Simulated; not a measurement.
Consider the ligand exchange at a B–N bond: `COB(N)O[SiH3]` + H–F → `COB(F)O[SiH3]` + NH₃.

Program: an electronic-structure code. Geometries: PBE0-D4/def2-TZVP. ΔE: electronic, gas phase. CCSD(T)/CBS adds triple-zeta CCSD(T) − MP2 to the extrapolated MP2 energy (def2 sets, frozen cores). This one scheme is used for every species. Functionals use def2-TZVPP. Each species was taken in one conformer, which may not be the lowest.

`COB(N)O[SiH3]`:

Z-matrix (Å, degrees):
```
C
O 1 1.409
H 1 1.094 2 111.5
H 1 1.094 2 111.6 3 -121.3
H 1 1.090 2 107.6 3 119.3
B 2 1.366 1 120.5 3 61.6
O 6 1.378 2 119.4 1 0.3
N 6 1.409 2 118.0 1 -179.6
Si 7 1.634 6 136.9 2 -177.3
H 8 1.003 6 121.3 2 -0.5
H 8 1.003 6 123.8 2 -178.7
H 9 1.484 7 108.9 6 -129.7
H 9 1.491 7 111.1 6 -9.7
H 9 1.485 7 109.6 6 110.5
```

H–F:

Z-matrix (Å, degrees):
```
F
H 1 0.920
```

`COB(F)O[SiH3]`:

Cartesian coordinates in Å:
```
C -1.173 1.862 0.276
O -0.325 0.750 0.068
B -0.732 -0.529 0.237
F -1.979 -0.811 0.617
O 0.125 -1.552 0.023
Si 1.711 -1.539 -0.447
H -2.172 1.556 0.593
H -1.248 2.427 -0.656
H -0.732 2.503 1.041
H 1.849 -0.899 -1.779
H 2.137 -2.955 -0.520
H 2.538 -0.812 0.547
```

NH₃:

Cartesian coordinates in Å:
```
N 0.129 0.130 -0.214
H -0.385 0.782 0.365
H -0.532 -0.565 -0.539
H 0.788 -0.347 0.389
```

```
        species  PBE0 energy (Eh)
`COB(N)O[SiH3]`        -562.32462
            H–F        -100.39405
`COB(F)O[SiH3]`        -606.22201
            NH₃         -56.51575
```

**Question.** Work out ΔE.

**Answer.** ΔE = (-606.22201) + (-56.51575) − (-562.32462) − (-100.39405) = -0.01909 Eh = -0.52 eV. CCSD(T)/CBS gives -0.49 eV.

Largest T1 diagnostic among the species: 0.012.

The D4 term adds +0.07 eV with B3LYP and +0.04 eV with PBE0; it sums over pairs of atoms, weighted by their polarisabilities, and B3LYP, whose exchange is more repulsive, gets the larger term. In def2-TZVPP, CCSD(T) changes the Hartree–Fock value by +0.15 eV (the triples alone add +0.02 eV) and MP2 changes it by +0.20 eV.

B3LYP here is the variant with VWN-RPA as its local correlation; programs differ in this.

Wall times of runs on species here (2 to 14 atoms): PBE0-D4/def2-TZVPP single point (4 runs), 0.15 to 3.6 s each on 2 to 4 threads, plus one NVIDIA H100 GPU for one of the runs; CCSD(T)/def2-TZVPP single point (4 runs), 0.25 s to 5.4 min each on 2 to 4 threads, plus one NVIDIA H100 GPU for one of the runs; PBE0-D4/def2-TZVP vibrational analysis (3 runs), 1.2 s to 3.4 min each on 2 to 4 threads; PBE0-D4/def2-TZVP relaxation (4 runs), 0.76 to 58 s each on 2 to 4 threads, plus one NVIDIA H100 GPU for one of the runs. They ran on AMD EPYC 7R13 or Arm Neoverse V1 (where recorded). Some hosts and some GPUs were shared, and the program was a development build.
